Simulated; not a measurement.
Values are calculated unless marked as measured or tabulated.
Question: Ionisation of the radium ion Ra2+, [Rn], to Ra3+, [Hg] 6p5, under several functionals. Scalar-relativistic Kohn-Sham, spin-unpolarised, spherical densities, finite nucleus; a radial shooting solver on a logarithmic mesh with Libxc functionals. Known Delta-SCF values: LDA (Slater exchange, Perdew-Wang correlation) 34.014 eV; Wu-Cohen GGA 33.847 eV. What does PBE give, and what is its highest occupied eigenvalue?

Answer: 33.790 eV by Delta-SCF; the 6p eigenvalue is -28.664 eV. NIST: 31 eV (theoretical).

Beside tabulated values, note that spin-unpolarised runs miss the spin-polarisation part of the exchange energy of open shells, and scalar-relativistic runs lack spin-orbit coupling.

Timing: 12 timed runs behind this needed 0.15 to 0.17 s of wall time each (median 0.16 s), on one thread (processor not recorded).
